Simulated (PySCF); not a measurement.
Cu, doublet. Base run: M062X/6-31G** (PySCF).

PySCF was given this input:
```python
from pyscf import gto, scf, dft

mol = gto.Mole()
mol.atom = '''
    Cu    0.00000000    0.00000000    0.00000000
'''
mol.basis = '6-31g**'
mol.spin = 1
mol.verbose = 4
mol.build()

mf = dft.UKS(mol)
mf.xc = 'm062x'
mf.kernel()
```

Variants of this job, named by their change:

| change | ΔE vs base (eV) | <S^2> | SCF cycles | outcome |
|---|---|---|---|---|
| base | 0.00 | 0.750 | 6 | converged |
| charge = 2; multiplicity = 2 | 23.53 | 0.750 | 39 | converged |
| charge = 2; multiplicity = 2; reference = restricted open-shell | 23.53 | 0.750 | 16 | converged |
| charge = 0; multiplicity = 4 | - | - | 50 | not converged |
| charge = 1; multiplicity = 1 | 6.28 | 0.000 | 5 | converged |
| charge = -1; multiplicity = 1 | -0.42 | 0.000 | 6 | converged |
| charge = 0; multiplicity = 4; reference = restricted open-shell | - | - | 50 | not converged |
| reference = restricted open-shell | 0.00 | 0.750 | 6 | converged |
| charge = 1; multiplicity = 3 | - | - | 50 | not converged |
| charge = 0; multiplicity = 6 | - | - | 50 | not converged |
| charge = 1; multiplicity = 3; reference = restricted open-shell | ___ | 2.000 | 28 | converged |

Q: Fill in the missing entry.

A: 
- charge = 1; multiplicity = 3; reference = restricted open-shell, ΔE vs base (eV): 6.69

Open shells are given as the SCF converged; they aren't shown to be the lowest states, and a large step between rows can be another state.

6-31G** lacks the diffuse d functions that copper's 3d shell needs; at this level the ionisation energies and the singlet–triplet gap of Cu+ come out well below the measured ones. All states are at the same geometry, so the differences are vertical. Another spin state of an ion may lie lower. Anions depend strongly on diffuse functions, and one that lies above the neutral species isn't bound at this level. A row whose <S^2> is well above S(S+1) is a mixture of spin states.
